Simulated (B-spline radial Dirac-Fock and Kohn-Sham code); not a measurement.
# Characteristic X-ray lines: Lr³⁺

System: lawrencium as Lr³⁺ in the configuration 1s2 2s2 2p6 3s2 3p6 3d10 4s2 4p6 4d10 4f14 5s2 5p6 5d10 5f13 6s2 6p6 7s1 (not the ground configuration).

These are calculated numbers from a B-spline atomic structure program; the model is Dirac-Fock ΔSCF + Breit + QED. A line energy is the difference of two single-hole energies; the list is a selection of electric-dipole transitions between resolved j subshells. Electron correlation is not included.

| line | energy (eV) | wavelength (Å) |
| --- | --- | --- |
| K-P3 | 152936.7 | 0.081069 |
| K-P2 | 152915.7 | 0.081080 |
| K-O3 | 152644.1 | 0.081224 |
| K-O2 | 152527.6 | 0.081286 |
| K-N3 | 151430.4 | 0.081875 |
| K-N2 | 150983.7 | 0.082118 |
| K-M3 | 147086.0 | 0.084294 |
| K-M2 | 145474.8 | 0.085227 |
| K-L3 | 130598.8 | 0.094935 |
| K-L2 | 123853.9 | 0.10011 |
| L1-P3 | 30072.1 | 0.41229 |
| L1-P2 | 30051.1 | 0.41258 |
| L1-O3 | 29779.6 | 0.41634 |
| L1-O2 | 29663.0 | 0.41798 |
| L2-Q1 | 29114.5 | 0.42585 |
| L2-O4 | 28924.1 | 0.42865 |
| L2-O1 | 28583.0 | 0.43377 |
| L1-N3 | 28565.8 | 0.43403 |
| L1-N2 | 28119.1 | 0.44093 |
| L2-N4 | 27907.4 | 0.44427 |
